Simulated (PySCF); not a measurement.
## Steps of a relaxation of [Nd(Cp)2]+

[Nd(Cp)2]+ (singlet in the valence; each metal's 4f electrons, 3 of them, lie in its core potential, out of spins and levels; a saddle point, relaxed within its symmetry). PySCF 2.14.0, RKS TPSS, Nd lcecp-1-SVP with ECP49, C def2-SVP, H def2-SVP; non-relativistic Hamiltonian with scalar-relativistic core potentials where named; density fitting; no spin-orbit coupling. Origin of the start: template. Columns: position (Å) and force (eV/Å). Energies are counted from the last step; some of the 7 steps are shown. Forces carry noise of the integration grid, about 0.01 to 0.03 eV/Å.

Run from Python with OMP_NUM_THREADS=4. Where DIIS fails, smearing, a level shift and second-order steps follow.
It took 2.5 min on 4 threads of Arm Neoverse V1 (shared host), from the converged density of the start.

```xyz
21
step 0  E = 0.118 eV
Nd    0.0000    0.0000    0.0000     0.00    0.00    0.00
C     0.0000    1.2100    2.3492     0.00    0.17    0.27
C    -1.1508    0.3739    2.3492    -0.16    0.05    0.27
C    -0.7112   -0.9789    2.3492    -0.09   -0.13    0.27
C     0.7112   -0.9789    2.3492     0.09   -0.13    0.27
C     1.1508    0.3739    2.3492     0.16    0.05    0.27
H     0.0000    2.3000    2.3992     0.00    0.12    0.00
H    -2.1874    0.7107    2.3992    -0.12    0.04    0.00
H    -1.3519   -1.8607    2.3992    -0.07   -0.10    0.00
H     1.3519   -1.8607    2.3992     0.07   -0.10    0.00
H     2.1874    0.7107    2.3992     0.12    0.04    0.00
C     0.0000   -1.2100   -2.3492     0.00   -0.17   -0.27
C    -1.1508   -0.3739   -2.3492    -0.16   -0.05   -0.27
C    -0.7112    0.9789   -2.3492    -0.09    0.13   -0.27
C     0.7112    0.9789   -2.3492     0.09    0.13   -0.27
C     1.1508   -0.3739   -2.3492     0.16   -0.05   -0.27
H     0.0000   -2.3000   -2.3992     0.00   -0.12    0.00
H    -2.1874   -0.7107   -2.3992    -0.12   -0.04    0.00
H    -1.3519    1.8607   -2.3992    -0.07    0.10    0.00
H     1.3519    1.8607   -2.3992     0.07    0.10    0.00
H     2.1874   -0.7107   -2.3992     0.12   -0.04    0.00
```

```xyz
21
step 2  E = 0.018 eV
Nd    0.0000    0.0000    0.0000     0.00    0.00    0.00
C     0.0000    1.2158    2.4050     0.00   -0.03    0.03
C    -1.1563    0.3757    2.4050     0.03   -0.01    0.03
C    -0.7146   -0.9836    2.4050     0.02    0.03    0.03
C     0.7146   -0.9836    2.4050    -0.02    0.03    0.03
C     1.1563    0.3757    2.4050    -0.03   -0.01    0.03
H     0.0000    2.3112    2.4380     0.00   -0.05    0.05
H    -2.1980    0.7142    2.4380     0.05   -0.01    0.05
H    -1.3585   -1.8698    2.4380     0.03    0.04    0.05
H     1.3585   -1.8698    2.4380    -0.03    0.04    0.05
H     2.1980    0.7142    2.4380    -0.05   -0.01    0.05
C     0.0000   -1.2158   -2.4050     0.00    0.03   -0.03
C    -1.1563   -0.3757   -2.4050     0.03    0.01   -0.03
C    -0.7146    0.9836   -2.4050     0.02   -0.03   -0.03
C     0.7146    0.9836   -2.4050    -0.02   -0.03   -0.03
C     1.1563   -0.3757   -2.4050    -0.03    0.01   -0.03
H     0.0000   -2.3112   -2.4380     0.00    0.05   -0.05
H    -2.1980   -0.7142   -2.4380     0.05    0.01   -0.05
H    -1.3585    1.8698   -2.4380     0.03   -0.04   -0.05
H     1.3585    1.8698   -2.4380    -0.03   -0.04   -0.05
H     2.1980   -0.7142   -2.4380    -0.05    0.01   -0.05
```

```xyz
21
step 4  E = 0.001 eV
Nd    0.0000    0.0000    0.0000     0.00    0.00    0.00
C     0.0000    1.2144    2.4333     0.00    0.00   -0.02
C    -1.1550    0.3753    2.4333     0.00    0.00   -0.02
C    -0.7138   -0.9825    2.4333     0.00    0.01   -0.02
C     0.7138   -0.9825    2.4333     0.00    0.01   -0.02
C     1.1550    0.3753    2.4333     0.00    0.00   -0.02
H     0.0000    2.3077    2.4820     0.00    0.00    0.02
H    -2.1947    0.7131    2.4820     0.00    0.00    0.02
H    -1.3564   -1.8669    2.4820     0.00    0.00    0.02
H     1.3564   -1.8669    2.4820     0.00    0.00    0.02
H     2.1947    0.7131    2.4820     0.00    0.00    0.02
C     0.0000   -1.2144   -2.4333     0.00    0.00    0.02
C    -1.1550   -0.3753   -2.4333     0.00    0.00    0.02
C    -0.7138    0.9825   -2.4333     0.00   -0.01    0.02
C     0.7138    0.9825   -2.4333     0.00   -0.01    0.02
C     1.1550   -0.3753   -2.4333     0.00    0.00    0.02
H     0.0000   -2.3077   -2.4820     0.00    0.00   -0.02
H    -2.1947   -0.7131   -2.4820     0.00    0.00   -0.02
H    -1.3564    1.8669   -2.4820     0.00    0.00   -0.02
H     1.3564    1.8669   -2.4820     0.00    0.00   -0.02
H     2.1947   -0.7131   -2.4820     0.00    0.00   -0.02
```

Q: Where does the relaxation end?

A: It converges at step 6 in D5d:
```xyz
21
step 6  E = 0
Nd    0.0000    0.0000    0.0000
C     0.0000    1.2143    2.4332
C    -1.1549    0.3752    2.4332
C    -0.7138   -0.9824    2.4332
C     0.7138   -0.9824    2.4332
C     1.1549    0.3752    2.4332
H     0.0000    2.3071    2.4910
H    -2.1942    0.7129    2.4910
H    -1.3561   -1.8665    2.4910
H     1.3561   -1.8665    2.4910
H     2.1942    0.7129    2.4910
C     0.0000   -1.2143   -2.4332
C    -1.1549   -0.3752   -2.4332
C    -0.7138    0.9824   -2.4332
C     0.7138    0.9824   -2.4332
C     1.1549   -0.3752   -2.4332
H     0.0000   -2.3071   -2.4910
H    -2.1942   -0.7129   -2.4910
H    -1.3561    1.8665   -2.4910
H     1.3561    1.8665   -2.4910
H     2.1942   -0.7129   -2.4910
```

Q: How did the contacts change?

A: 
| contact | start (Å) | end (Å) |
| --- | --- | --- |
| Nd1–C4 (Cp) | 2.643 | 2.719 |
| Nd1–C14 (Cp) | 2.643 | 2.719 |
| Nd1–C2 (Cp) | 2.643 | 2.719 |
| Nd1–C12 (Cp) | 2.643 | 2.719 |


An lcecp potential fixes the number of 4f electrons, so in runs with it no electron can move into or out of that shell.
